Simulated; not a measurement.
Reactions of `C[NH][AlH2]`.

Computed with an electronic-structure code on PBE0-D4/def2-TZVP structures; ΔE is electronic, products minus reactants. CCSD(T)/CBS is the MP2 limit (def2-TZVPP, def2-QZVPP) plus CCSD(T) − MP2 in def2-TZVPP, frozen cores. This one scheme is used for every species. Double bonds are as drawn, so ΔE can hold a change between cis and trans. Triplets are unrestricted, without spin–orbit coupling. For Ga, Ge outer-core shells are correlated without core-valence functions, which leaves a few kJ/mol of doubt a bond. Scalar relativity is left out up to krypton. One conformer a species, not always the lowest.

Task: Order these by ΔE at CCSD(T)/CBS, lowest first. (Estimate.)
A. `C[NH][AlH2]` + `[OH][Ga]([OH])[SH]` → `C[O][Ga]([OH])[SH]` + `[NH2][AlH2]`
B. `C[NH][AlH2]` + `O[SiH2]N[SiH3]` → `O[SiH2]N[SiH2][AlH2]` + CH₃NH₂
C. `C[NH][AlH2]` → `[CH2]` (triplet) + `[NH2][AlH2]`
D. `C[NH][AlH2]` + `CB/C=C/O` → `O/C=[CH]\[AlH2]` + `CBNC`
E. `C[NH][AlH2]` + `C[O][GeH]([OH])[Cl]` → `C[NH][AlH][OH]` + `C[O][GeH2][Cl]`
F. `C[NH][AlH2]` + `CCN` → `CCNC` + `[NH2][AlH2]`
G. `C[NH][AlH2]` + NH₃ → `[NH2][AlH2]` + CH₃NH₂
H. `C[NH][AlH2]` + `COC(N)N` → `C[NH][AlH][NH2]` + `COCN`

Result: H (-124.5 kJ/mol), E (-81.4 kJ/mol), D (-37.9 kJ/mol), F (-17.0 kJ/mol), G (+0.3 kJ/mol), A (+17.2 kJ/mol), B (+107.1 kJ/mol), C (+391.5 kJ/mol).

Largest T1 diagnostic: 0.014, for `[OH][Ga]([OH])[SH]`.

Wall-clock times of runs on species here (3 to 13 atoms): PBE0-D4/def2-TZVPP single point (20 runs), 0.46 to 6 s each; PBE0-D4/def2-TZVP vibrational analysis (14 runs), 1.9 s to 3.1 min each. They ran on 2 to 4 threads of various AMD EPYC, Arm Neoverse and Intel Xeon processors (where recorded). Some hosts were shared, and the program was a development build.
